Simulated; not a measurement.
Program: an electronic-structure code.

input.yaml

```yaml
crystal:
  periodic: [false, false, false]
  atoms:
    - { symbol: C, position_ang: [0.99994, -1.909174, 1.274507] }
    - { symbol: C, position_ang: [0.949254, -0.944215, 0.073526] }
    - { symbol: O, position_ang: [-0.170925, -0.065698, 0.275123] }
    - { symbol: C, position_ang: [-0.382401, 0.8991, -0.716354] }
    - { symbol: "N", position_ang: [0.294883, 1.091117, -1.782588] }
    - { symbol: Si, position_ang: [-1.866985, 1.996262, -0.34206] }
    - { symbol: H, position_ang: [1.834327, -2.595147, 1.163237] }
    - { symbol: H, position_ang: [0.080464, -2.483037, 1.335451] }
    - { symbol: H, position_ang: [1.124067, -1.353579, 2.198855] }
    - { symbol: H, position_ang: [1.888492, -0.381871, 0.01237] }
    - { symbol: H, position_ang: [0.842295, -1.516921, -0.855312] }
    - { symbol: H, position_ang: [1.083844, 0.411867, -1.857119] }
    - { symbol: H, position_ang: [-2.450402, 1.588599, 0.888916] }
    - { symbol: H, position_ang: [-2.816256, 1.864741, -1.393034] }
    - { symbol: H, position_ang: [-1.432397, 3.347155, -0.24622] }
basis:
  gaussian: { orbitals: STO-3G }
hamiltonian:
  xc: hf
neb:
  order_check: false
  images: 9
  f_tol: 0.03
  max_iterations: 8
  initial_path: linear
  final_atoms:
    - { symbol: C, position: [0.88074876, -2.02409585, 1.16322938] }
    - { symbol: C, position: [0.9610181, -0.92552039, 0.08482466] }
    - { symbol: O, position: [-0.19647544, -0.08663208, 0.23746068] }
    - { symbol: C, position: [-0.30736171, 0.98127806, -0.6611779] }
    - { symbol: "N", position: [0.49531162, 1.30368136, -1.60114551] }
    - { symbol: Si, position: [-1.86752981, 1.98390219, -0.34271859] }
    - { symbol: H, position: [1.73995335, -2.68335413, 1.08419902] }
    - { symbol: H, position: [-0.02370884, -2.61094786, 1.03655858] }
    - { symbol: H, position: [0.87029882, -1.57968309, 2.15362796] }
    - { symbol: H, position: [1.8864777, -0.35142848, 0.2119621] }
    - { symbol: H, position: [0.98819894, -1.38667385, -0.90957698] }
    - { symbol: H, position: [1.30641209, 0.64769073, -1.64488392] }
    - { symbol: H, position: [-1.83778486, 2.47240365, 0.99323077] }
    - { symbol: H, position: [-3.00082099, 1.14127769, -0.51528128] }
    - { symbol: H, position: [-1.91653774, 3.06730105, -1.26101096] }
```

Launched with:

```bash
$ dft run input.yaml --threads 1 --pin off --max-ram 2048MiB --backend cpu --events-out ev --progress --plain --runs-dir out
```

Question: What happens when this is run?

Answer: The input was rejected before any iteration.

```
Error: 15 input errors — fix all and re-run
  1. invalid value for `neb.final_atoms`: atom 0 takes position alone, and under basis.gaussian position_ang alone
  2. invalid value for `neb.final_atoms`: atom 1 takes position alone, and under basis.gaussian position_ang alone
  3. invalid value for `neb.final_atoms`: atom 2 takes position alone, and under basis.gaussian position_ang alone
  4. invalid value for `neb.final_atoms`: atom 3 takes position alone, and under basis.gaussian position_ang alone
  5. invalid value for `neb.final_atoms`: atom 4 takes position alone, and under basis.gaussian position_ang alone
  6. invalid value for `neb.final_atoms`: atom 5 takes position alone, and under basis.gaussian position_ang alone
  7. invalid value for `neb.final_atoms`: atom 6 takes position alone, and under basis.gaussian position_ang alone
[...]
 13. invalid value for `neb.final_atoms`: atom 12 takes position alone, and under basis.gaussian position_ang alone
 14. invalid value for `neb.final_atoms`: atom 13 takes position alone, and under basis.gaussian position_ang alone
 15. invalid value for `neb.final_atoms`: atom 14 takes position alone, and under basis.gaussian position_ang alone
```

Time and hardware: the run behind this (15 atoms in its input) lasted 0.03 s of wall time on one thread of AMD EPYC 7R13 (Zen 3). The host was shared, so the time is rough. The program was a development build.
